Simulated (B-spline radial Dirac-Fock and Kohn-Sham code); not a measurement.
Model: ΔSCF Dirac-Fock with Breit, self-energy and vacuum polarisation, finite nucleus, configuration average. Program: a radial finite-basis atomic code. Free neutral atoms.

Question: Order these X-ray lines by photon energy, lowest first.
A. Th Lβ5
B. Am Lγ1
C. Np Lγ3
D. Ra Lβ1
E. Cm Lβ7
F. Bi Lα2

Answer: F (10729.4 eV), D (15233.5 eV), A (16212.5 eV), E (18580.2 eV), C (21341.0 eV), B (22062.4 eV).

Values without a named source are computed, but for edge energies of neutral atoms, which are taken from tables.
